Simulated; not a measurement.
The numbers below are computed, except where a source is named.
All-electron atom: Co2+ in [Ar] 3d7 (the NIST ground configuration). Level of theory: scalar-relativistic Kohn-Sham, exchange-only LDA, spin-polarised, spherical densities, point nucleus; open shells are filled with parallel spins first (a radial shooting solver on a logarithmic mesh with Libxc functionals).

Local quantities along the radius. ELF = 1/(1 + alpha^2) is the electron localisation function; alpha = (tau - tau_W)/tau_unif compares the Pauli kinetic energy density with that of the uniform gas (summed over spins). tau is taken from the large components.

r (bohr)    ELF    alpha
0.002097  1.000  0.01656
0.002688  1.000  0.01683
0.003417  1.000  0.01740
0.004378  1.000  0.01838
0.005566  1.000  0.01984
0.007132  1.000  0.02210
0.009067  0.999  0.02539
0.01162   0.999  0.03062
0.01477   0.999  0.03869
0.01893   0.997  0.05277
0.02406   0.994  0.07735
0.03083   0.984   0.1273
0.0392    0.950   0.2305
0.05023   0.818   0.4716
0.06386   0.525   0.9519
0.08183   0.298    1.534
0.104     0.330    1.426
0.1333    0.578   0.8536
0.1695    0.777   0.5352
0.2172    0.814   0.4780
0.2761    0.632   0.7635
0.3538    0.233    1.813
0.4497    0.246    1.750
0.5763    0.622   0.7800
0.7326    0.776   0.5374
0.9388    0.739   0.5949
1.193     0.556   0.8934
1.529     0.274    1.629
1.944     0.098    3.036
2.491     0.028    5.905
3.167     0.006    13.19
4.059     0.001    41.69

On this mesh the ELF has minima near r = 0.092, 0.40 bohr, which separate the shells, and maxima near 0.19 (0.82), 0.73 (0.78).

The calculation behind this took 0.13 s on one thread (processor not recorded).
